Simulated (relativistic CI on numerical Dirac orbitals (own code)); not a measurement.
Rn8+: sensitivity of the levels to the model

Base calculation: Dirac-Coulomb-Breit CI, orbitals from a KLI potential per configuration, model QED, unscaled Slater integrals.

CI space (outside the closed core [Kr] 4d10 4f14): 5s2 5p6 5d10, 5s2 5p6 5d9 6s, 5s2 5p6 5d9 5f, 5s2 5p6 5d9 6p, 5s2 5p6 5d9 5g, 5s2 5p6 5d9 6d, 5s2 5p6 5d9 7s, 5s2 5p5 5d10 5f, 5s2 5p6 5d9 7p, 5s2 5p6 5d9 6f, 5s2 5p6 5d9 7d, 5s2 5p6 5d9 8s, 5s2 5p5 5d10 5g, 5s2 5p6 5d9 8p, 5s2 5p5 5d10 6s, 5s2 5p6 5d9 7f, 5s 5p6 5d10 5f, 5s2 5p5 5d10 6p, 5s 5p6 5d10 5g, 5s2 5p5 5d10 6d. Double excitations out of closed p, d and f shells are left out; levels of such configurations are missing from the list, as are those of other unlisted configurations, and high levels can miss mixing partners.

Variants: (1) P86 correlation estimate; (2) Breit term removed; (3) QED terms removed. Shifts of the energy above 5s2 5p6 5d10 1S_0, in cm⁻¹, for the lowest level and the first level of each name with at least 55 % of one term (blank where a level changes its place among those of its configuration and J or its character, or is not in the variant):

```csv
Level,Base,Δ(1),Δ(2),Δ(3)
5s2 5p6 5d10 1S_0,0,0,0,0
5s2 5p6 5d9 6s 3D_3,285171,+5779,-616,-958
5s2 5p6 5d9 6s 3D_1,322270,+5779,+135,-1048
5s2 5p6 5d9 6s 1D_2,327436,+5778,+140,-1037
5s2 5p6 5d9 6p 3P°_2,410805,+7861,-1130,-182
5s2 5p6 5d9 6p 3F°_2,449462,+7861,-376,-267
5s2 5p6 5d9 6p 3F°_4,468249,+7862,-476,-211
5s2 5p6 5d9 6p 1D°_2,473461,+7865,-480,-211
5s2 5p6 5d9 6p 1P°_1,474030,+7847,-411,-216
5s2 5p6 5d9 6p 3D°_3,478567,+7868,-462,-208
5s2 5p6 5d9 6p 3P°_0,498271,+7842,+248,-302
5s2 5p6 5d9 6p 3D°_2,514363,+7865,+286,-297
5s2 5p6 5d9 5f 3P°_0,557971,+4708,+236,-56
5s2 5p6 5d9 5f 3P°_1,562260,+4696,+332,-62
5s2 5p6 5d9 5f 3P°_2,569870,+4690,+468,-74
5s2 5p6 5d9 5f 3H°_6,573319,+4682,+495,-70
5s2 5p6 5d9 5f 3H°_5,575858,+4682,+350,-56
5s2 5p6 5d9 5f 3F°_4,585167,+4688,+412,-64
5s2 5p6 5d9 5f 3G°_5,590142,+4681,+501,-71
5s2 5p6 5d9 5f 3D°_1,597678,+4692,+664,-97
5s2 5p6 5d9 5f 3H°_4,612146,+4681,+1043,-137
5s2 5p6 5d9 5f 3F°_2,618698,+4687,+1083,-144
```

At this charge configurations can still be misplaced by up to about 7 % of their energy. Levels and lines within the n = 5 or 6 shells can be off by up to 10 % or somewhat more, and those that change n by about 2 %, since core polarisation is missing. Levels that differ in their count of f electrons can be misplaced by several ten thousand cm⁻¹, since the correlation energy of f electrons is missing or only estimated; rates across such gaps can be off by orders of magnitude.

Ionisation energy from the two ground configurations alone: base 153.876 eV; P86 correlation estimate 155.549 eV. The NIST ASD value (theoretical) is 154 eV.

LS names give the leading component of a level, which can be under half, so a name can repeat, a term be missing and a line seem to break the LS rules.

Time and hardware: 4 timed runs behind this took 2.1 to 2.5 s of wall time each, on one thread of Arm Neoverse V1. The hosts were shared, so the times are rough.
